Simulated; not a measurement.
Cu(CO)(NH2) (CH2CuNO), relaxed as a singlet with RKS B3LYP-D4/def2-SVP, starting from the GFN2-xTB geometry. Force threshold 0.02 eV/Å.

Start:

```xyz
6

Cu    0.1877   -0.0543   -0.2297
C     1.2768   -0.3656   -1.5458
O     1.9959   -0.5683   -2.4130
N    -0.9053    0.2577    1.0943
H    -0.7958   -0.0669    2.0457
H    -1.7592    0.7974    1.0486
```

(1) Estimate the energy that the relaxation releases and the steps that it takes.

(2) Does the start keep its bonding and symmetry?

(3) Predict the relaxed structure.

## Answers

(1) 1.5 kcal/mol, in 12 steps; 17 s on 4 threads of Arm Neoverse V2 on a shared host. The force fell under the threshold at step 5, but the optimiser went on. No frequencies were taken in this run, so the end may be a saddle point.

(2) By distances, no bond broke or formed. The bond that changes most is Cu1–C2, from 1.74 to 1.80 Å (atoms count from 1). Point group C2v at the start, Cs at the end, both within 0.05 Å.

(3) 
```xyz
6

Cu    0.146   -0.115   -0.241
C     1.304   -0.392   -1.596
O     2.059   -0.525   -2.437
N    -1.005    0.164    1.110
H    -0.767   -0.001    2.085
H    -1.737    0.870    1.078
```
Bond lengths: 1 × C–Cu 1.80 Å; 1 × C–O 1.14 Å; 1 × Cu–N 1.80 Å; 2 × H–N 1.02 Å.
